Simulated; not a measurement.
`[CH3][GeH]([F])[N]=C=O` + `B[SiH2]F` → `[CH3][GeH]([F])[SiH2]F` + `BN=C=O`  (redistribution)

Gas-phase electronic energies from the program, PBE0-D4/def2-TZVP geometries. CBS: MP2 limit from def2 TZ/QZ plus the TZ coupled-cluster correction, frozen cores. DFT in def2-TZVPP. For Ge outer-core shells are correlated without core-valence functions, which leaves a few kJ/mol of doubt a bond. Scalar relativity is left out up to krypton. One conformer a species, not always the lowest.

`[CH3][GeH]([F])[N]=C=O`:

Cartesian coordinates in Å:
```
C 0.340 1.058 1.322
Ge 0.553 0.125 -0.345
F 1.645 -1.204 -0.092
N -1.048 -0.626 -0.797
C -1.486 -1.545 -1.436
O -1.983 -2.411 -2.032
H -0.398 1.854 1.211
H -0.006 0.356 2.082
H 1.290 1.490 1.636
H 1.094 0.903 -1.548
```

`B[SiH2]F`:

```xyz
7

B     1.045   -0.001   -0.597
Si   -0.692    0.003    0.394
F    -1.780    1.014   -0.218
H     1.271    0.673   -1.556
H     1.915   -0.725   -0.207
H    -0.468    0.398    1.813
H    -1.292   -1.361    0.372
```

`[CH3][GeH]([F])[SiH2]F`:

```xyz
11

C     1.600   -0.853   -0.138
Ge   -0.339   -0.741   -0.171
F    -0.898   -1.689    1.196
Si   -1.225    1.461    0.151
F    -0.305    2.236    1.214
H     2.022   -0.339   -1.004
H     1.984   -0.389    0.770
H     1.905   -1.899   -0.163
H    -0.940   -1.438   -1.410
H    -2.613    1.421    0.675
H    -1.191    2.230   -1.121
```

`BN=C=O`:

```xyz
6

B    -1.033   -0.008    0.335
N     0.238   -0.202   -0.229
C     1.394   -0.023   -0.478
O     2.515    0.092   -0.762
H    -1.207    0.910    1.080
H    -1.907   -0.770    0.054
```

Task: Is it downhill or uphill in electronic energy at CCSD(T)/CBS, and by how much? (An estimate is asked.)

Result: The calculation gave: Downhill: ΔE = -73.9 kJ/mol.

Task: What do these levels give: ωB97M-V, B2PLYP, HF/def2-TZVPP, HF/def2-QZVPP, MP2/def2-QZVPP, MP2/CBS(def2)? (Best estimate.)

Result: the program gave: ωB97M-V -79.4, B2PLYP -80.2, HF/def2-TZVPP -61.1, HF/def2-QZVPP -61.2, MP2/def2-QZVPP -74.1, MP2/CBS(def2) -76.0 kJ/mol.

Largest T1 diagnostic among the species: 0.017.

From PBE to PBE0 (25 % exact exchange), in def2-TZVPP and without D4, ΔE moves by +8.0 kJ/mol. In def2-TZVPP, CCSD(T) changes the Hartree–Fock value by −8.1 kJ/mol (the triples alone add −2.0 kJ/mol) and MP2 changes it by −10.3 kJ/mol.

Wall-clock times of runs on species here (6 to 11 atoms): PBE0-D4/def2-TZVPP single point (4 runs), 1.1 to 5.5 s each on 2 to 4 threads; MP2/def2-QZVPP single point (4 runs), 4.4 to 29 s each on 2 to 4 threads, plus one NVIDIA H100 GPU for one of the runs; CCSD(T)/def2-TZVPP single point (4 runs), 7 s to 6.2 min each on 2 to 4 threads, plus one NVIDIA H100 GPU for one of the runs; PBE0-D4/def2-TZVP vibrational analysis (3 runs), 31 s to 3.3 min each on 2 to 4 threads. They ran on various AMD EPYC, Arm Neoverse and Intel Xeon processors (where recorded). Some hosts and some GPUs were shared, so the times are rough. The program was a development build.
